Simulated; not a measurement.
Reaction R1 + R2 → P1 + P2, each structure at its B3LYP-D3(BJ)/def2-TZVP stationary point, reached from a drawn start (curvature not checked).
R1: H5NO3Si (SMILES N[Si](O)(O)O), charge 0, multiplicity 1.
P1, H4O4Si (SMILES O[Si](O)(O)O) (charge 0, multiplicity 1):
| atom | x (Å) | y (Å) | z (Å) |
|---|---|---|---|
| O | 0.7081 | 1.1987 | -0.8582 |
| Si | 0.0000 | 0.0000 | 0.0000 |
| O | -1.0415 | 0.7229 | 1.0331 |
| O | -0.6737 | -1.0153 | -1.0910 |
| O | 1.0071 | -0.9063 | 0.9160 |
| H | 0.9090 | 2.0138 | -0.3917 |
| H | -1.3354 | 0.2110 | 1.7908 |
| H | -1.0702 | -0.6211 | -1.8719 |
| H | 1.4966 | -1.6037 | 0.4727 |
P2, NH3 (SMILES N) (charge 0, multiplicity 1):
```xyz
4

N      0.00000    -0.00002     0.27914
H      0.00000     0.94278    -0.09302
H      0.81649    -0.47143    -0.09301
H     -0.81649    -0.47143    -0.09301
```
R2: H2O (SMILES O), charge 0, multiplicity 1.

P less R. No zero-point or thermal terms. One arrangement of each flexible species, with no search for the lowest.

Cores are frozen in the correlated methods.

Run with an electronic-structure code (Gaussian basis) for Hartree–Fock, density functionals and correlated methods. No computed number here is a measurement.

Total energies in hartree:

```
structure  PBE/def2-TZVPPD  PBE0/def2-TZVPPD  CCSD(T)/aug-cc-pV(T+d)Z
---------  ---------------  ----------------  -----------------------
R1             -572.815520       -572.847788              -572.372401
P1             -592.704680       -592.732783              -592.254161
P2              -56.512626        -56.517238               -56.480520
R2              -76.383563        -76.383289               -76.342293
```

**Question.** Work out the reaction energy at each level in kJ/mol (1 hartree = 2625.49964 kJ/mol), and say how far PBE/def2-TZVPPD lies from CCSD(T)/aug-cc-pV(T+d)Z.

**Answer.** 
- PBE/def2-TZVPPD: (-592.704680) + (-56.512626) − (-572.815520) − (-76.383563) = -0.018223 hartree = -47.8 kJ/mol
- PBE0/def2-TZVPPD: (-592.732783) + (-56.517238) − (-572.847788) − (-76.383289) = -0.018944 hartree = -49.7 kJ/mol
- CCSD(T)/aug-cc-pV(T+d)Z: (-592.254161) + (-56.480520) − (-572.372401) − (-76.342293) = -0.019987 hartree = -52.5 kJ/mol
PBE/def2-TZVPPD less CCSD(T)/aug-cc-pV(T+d)Z: about 5 kJ/mol. CCSD(T)/aug-cc-pV(T+d)Z is the level counted from, the highest shown, and no exact or measured value.

The program is an electronic-structure code.
